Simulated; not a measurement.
Basis-set extrapolation for CH7B2FSi, SMILES `BB(C)[SiH2]F` (PBE0-D4/def2-TZVP geometry, frozen core, the Gaussian-basis code of the program). Multiplicity 1, RHF reference.

|  | def2-TZVPP | def2-QZVPP |
| --- | --- | --- |
| HF | -479.790589 | -479.808790 |
| MP2 correlation | -0.743308 | -0.800860 |
| CCSD(T) correlation | -0.827355 | not run |

Energies in hartree. Use E(X) = E(∞) + A·exp(−7.88·√X) for Hartree–Fock and E(X) = E(∞) + B·X^(−2.97) for correlation, with X = 3 and 4, and add CCSD(T) minus MP2 of the smaller set to the MP2 limit.

Q: What is the CCSD(T) energy at the basis-set limit?

A: HF limit: -479.808790 + (-0.018201) × 0.13774 = -479.81130. MP2 limit: -0.800860 + (-0.057552) × 0.74074 = -0.84349. Higher-order term: -0.827355 − (-0.743308) = -0.08405. Total: -480.73884 hartree, 317.4 kJ/mol below CCSD(T)/def2-TZVPP.

Wall times of runs on this molecule (12 atoms): PBE0-D4/def2-TZVPP single point, 2.7 s; CCSD(T)/def2-TZVPP single point, 2.3 min. They ran on 4 threads of Arm Neoverse V1. The hosts were shared, so the times are rough. The program was a development build.
